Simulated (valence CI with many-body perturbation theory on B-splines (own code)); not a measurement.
E1 transitions of No97+

Method: relativistic CI+MBPT: three valence electrons over a frozen Dirac-Fock core [He], radial functions for each j: 11 s, 11 p, 9 d, 7 f, 5 g, 2 h, 1 i, with the one-electron correlation potential Σ1, the two-electron term Σ2, the three-electron term Σ3, Breit, model QED; selected CI, second order for the rest (own B-spline code, finite nucleus).

No measured spectrum was set against this ion. As an estimate, large intervals hold to a few tenths of a per cent, small ones and those within an open d or f shell to about a per cent.

Lines 101 to 150 of 197 in falling wavelength, among levels below 266540 × 10³ cm⁻¹, chosen from the strongest by gf and those to the six lowest levels. Wavelengths and rates use the calculated energies. Electric multipoles are in the length gauge, E1 and E2 with the static RPA response of the core. Weak lines are less certain than strong ones. Lines between different terms over intervals too small for the method are left out, as are lines whose strength nearly cancels.

Levels are named by their leading jj configuration (3d3/2^4 stands for four electrons in 3d with j = 3/2), which in mixed levels can hold well under half, so a name can repeat and another be missing. Letters in brackets count levels of one name in rising energy.

```
λ vac (nm)                       Upper                       Lower   A (s⁻¹)  S (a.u.) with core polarisation  S without
   0.07404  (2p1/2 2p3/2 3s) J=3/2 [b]       (2p1/2 2p3/2^2) J=5/2  9.66e+14                         7.74e-04   7.74e-04
   0.07388         (2s 2p1/2 3s) J=3/2      (2s 2p1/2 2p3/2) J=5/2  1.02e+15                         8.11e-04   8.10e-04
   0.07385     (2s 2p1/2 3s) J=1/2 [a]  (2s 2p1/2 2p3/2) J=3/2 [a]  1.18e+15                         4.68e-04   4.68e-04
   0.07383         (2s 2p3/2 3s) J=5/2          (2s 2p3/2^2) J=5/2  6.38e+14                         7.61e-04   7.60e-04
   0.07377             (2s^2 3s) J=1/2          (2s^2 2p3/2) J=3/2  1.34e+15                         5.31e-04   5.30e-04
   0.07370         (2s 2p1/2 3s) J=3/2  (2s 2p1/2 2p3/2) J=3/2 [a]  8.45e+13                         6.68e-05   6.68e-05
   0.07362     (2s 2p3/2 3s) J=3/2 [a]          (2s 2p3/2^2) J=5/2  1.01e+15                         7.93e-04   7.93e-04
   0.06570  (2s 2p1/2 3d3/2) J=3/2 [a]  (2s 2p1/2 2p3/2) J=3/2 [b]  4.35e+14                         2.43e-04   2.44e-04
   0.06557      (2s 2p1/2 3d3/2) J=5/2  (2s 2p1/2 2p3/2) J=3/2 [b]  8.33e+13                         6.95e-05   6.96e-05
   0.06553       (2p1/2^2 3d3/2) J=3/2       (2p1/2^2 2p3/2) J=3/2  9.89e+14                         5.49e-04   5.49e-04
   0.06550  (2s 2p1/2 3d3/2) J=3/2 [b]  (2s 2p1/2 2p3/2) J=3/2 [b]  2.06e+14                         1.14e-04   1.14e-04
   0.06548      (2s 2p1/2 3d3/2) J=1/2  (2s 2p1/2 2p3/2) J=3/2 [b]  3.02e+14                         8.37e-05   8.37e-05
   0.06513      (2s 2p1/2 3d3/2) J=5/2      (2s 2p1/2 2p3/2) J=5/2  8.89e+14                         7.27e-04   7.28e-04
   0.06512  (2s 2p1/2 3d3/2) J=3/2 [a]  (2s 2p1/2 2p3/2) J=3/2 [a]  5.07e+14                         2.76e-04   2.76e-04
   0.06506  (2s 2p1/2 3d3/2) J=3/2 [b]      (2s 2p1/2 2p3/2) J=5/2  2.23e+14                         1.21e-04   1.21e-04
   0.06500          (2s^2 3d3/2) J=3/2          (2s^2 2p3/2) J=3/2  1.01e+15                         5.49e-04   5.49e-04
   0.06500      (2s 2p1/2 3d3/2) J=5/2  (2s 2p1/2 2p3/2) J=3/2 [a]  5.30e+13                         4.31e-05   4.31e-05
   0.06493  (2s 2p1/2 3d3/2) J=3/2 [b]  (2s 2p1/2 2p3/2) J=3/2 [a]  4.12e+14                         2.23e-04   2.23e-04
   0.06491      (2s 2p1/2 3d3/2) J=1/2  (2s 2p1/2 2p3/2) J=3/2 [a]  1.30e+14                         3.50e-05   3.50e-05
   0.06410  (2s 2p1/2 3d5/2) J=5/2 [a]  (2s 2p1/2 2p3/2) J=3/2 [b]  6.17e+14                         4.82e-04   4.82e-04
   0.06410       (2p1/2^2 3p3/2) J=3/2  (2s 2p1/2 2p3/2) J=3/2 [b]  1.15e+14                         6.00e-05   6.01e-05
   0.06409      (2s 2p1/2 3p3/2) J=5/2          (2s^2 2p3/2) J=3/2  2.48e+13                         1.93e-05   1.93e-05
   0.06393  (2s 2p1/2 3d5/2) J=5/2 [b]  (2s 2p1/2 2p3/2) J=3/2 [b]  4.63e+15                         3.58e-03   3.58e-03
   0.06393       (2p1/2^2 3d5/2) J=5/2       (2p1/2^2 2p3/2) J=3/2  5.88e+15                         4.55e-03   4.55e-03
   0.06390      (2s 2p1/2 3d5/2) J=3/2      (2s 2p1/2 2p3/2) J=1/2  3.98e+15                         2.05e-03   2.05e-03
   0.06389      (2s 2p1/2 3d5/2) J=3/2  (2s 2p1/2 2p3/2) J=3/2 [b]  9.18e+14                         4.73e-04   4.73e-04
   0.06369  (2s 2p1/2 3d5/2) J=5/2 [a]      (2s 2p1/2 2p3/2) J=5/2  6.91e+13                         5.28e-05   5.29e-05
   0.06357      (2s 2p1/2 3d5/2) J=7/2      (2s 2p1/2 2p3/2) J=5/2  5.95e+15                         6.04e-03   6.04e-03
   0.06355  (2s 2p1/2 3d5/2) J=5/2 [a]  (2s 2p1/2 2p3/2) J=3/2 [a]  5.30e+15                         4.03e-03   4.03e-03
   0.06355       (2p1/2^2 3p3/2) J=3/2  (2s 2p1/2 2p3/2) J=3/2 [a]  3.48e+13                         1.76e-05   1.76e-05
   0.06352  (2s 2p1/2 3d5/2) J=5/2 [b]      (2s 2p1/2 2p3/2) J=5/2  8.53e+14                         6.47e-04   6.47e-04
   0.06348      (2s 2p1/2 3d5/2) J=3/2      (2s 2p1/2 2p3/2) J=5/2  5.13e+13                         2.59e-05   2.59e-05
   0.06346          (2s^2 3d5/2) J=5/2          (2s^2 2p3/2) J=3/2  6.00e+15                         4.54e-03   4.54e-03
   0.06339  (2s 2p1/2 3d5/2) J=5/2 [b]  (2s 2p1/2 2p3/2) J=3/2 [a]  4.35e+14                         3.28e-04   3.28e-04
   0.06335      (2s 2p1/2 3d5/2) J=3/2  (2s 2p1/2 2p3/2) J=3/2 [a]  3.31e+14                         1.66e-04   1.66e-04
   0.05270     (2s 2p1/2 3s) J=1/2 [a]          (2s 2p1/2^2) J=1/2  1.23e+14                         1.78e-05   1.78e-05
   0.05263         (2s 2p1/2 3s) J=3/2          (2s 2p1/2^2) J=1/2  2.48e+14                         7.14e-05   7.12e-05
   0.05240         (2s 2p3/2 3s) J=5/2      (2s 2p1/2 2p3/2) J=5/2  1.86e+14                         7.91e-05   7.89e-05
   0.05233         (2s 2p3/2 3s) J=1/2  (2s 2p1/2 2p3/2) J=3/2 [b]  3.13e+14                         4.43e-05   4.42e-05
   0.05233             (2s^2 3s) J=1/2          (2s^2 2p1/2) J=1/2  2.74e+14                         3.88e-05   3.86e-05
   0.05231         (2s 2p3/2 3s) J=5/2  (2s 2p1/2 2p3/2) J=3/2 [a]  1.72e+14                         7.28e-05   7.26e-05
   0.05230     (2s 2p3/2 3s) J=3/2 [b]  (2s 2p1/2 2p3/2) J=3/2 [b]  1.33e+14                         3.77e-05   3.76e-05
   0.05230     (2s 2p3/2 3s) J=3/2 [a]      (2s 2p1/2 2p3/2) J=5/2  2.00e+14                         5.66e-05   5.65e-05
   0.05221     (2s 2p3/2 3s) J=3/2 [a]  (2s 2p1/2 2p3/2) J=3/2 [a]  5.00e+13                         1.41e-05   1.40e-05
   0.05139   (2p1/2 2p3/2 3p1/2) J=1/2  (2s 2p1/2 2p3/2) J=3/2 [b]  3.47e+14                         4.65e-05   4.65e-05
   0.05137  (2s 2p1/2 3p1/2) J=1/2 [a]          (2s^2 2p1/2) J=1/2  9.06e+14                         1.21e-04   1.21e-04
   0.05136   (2p1/2 2p3/2 3p1/2) J=5/2  (2s 2p1/2 2p3/2) J=3/2 [b]  1.64e+15                         6.59e-04   6.59e-04
   0.05130      (2s 2p1/2 3p1/2) J=3/2          (2s^2 2p1/2) J=1/2  2.34e+15                         6.23e-04   6.23e-04
   0.05124       (2p1/2^2 3p1/2) J=1/2          (2s 2p1/2^2) J=1/2  3.58e+15                         4.75e-04   4.75e-04
   0.05123      (2s 2p3/2 3p1/2) J=5/2          (2s^2 2p3/2) J=3/2  2.23e+15                         8.88e-04   8.88e-04
```

Run time: the calculation behind this took 99 s of wall time on one thread of Arm Neoverse V2. The host was shared with other jobs.
